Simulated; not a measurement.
Q: All-electron calculation, non-relativistic Kohn-Sham, PBE, spin-polarised, spherical densities, point nucleus; open shells are filled with parallel spins first (spin-orbit coupling, left out, can overturn this in heavy ions). Program: a radial shooting solver on a logarithmic mesh with Libxc functionals. Response by self-consistent Sternheimer equations with the Hartree and adiabatic LDA kernel. For heavy and open-shell atoms this level of theory can miss by tens of per cent. Estimate the static dipole polarisabilities of Sn ([Kr] 4d10 5s2 5p2) and O ([He] 2s2 2p4) and the C6 coefficients of the three pairs.

A: alpha = 61.76 and 6.097 bohr^3; C6 = 683.0 (Sn-Sn), 101.9 (Sn-O), 18.34 (O-O) hartree bohr^6.

Timing: of two timed runs behind this, the shorter took 0.4 s of wall time and the longer 1.5 s, on one thread (processor not recorded).
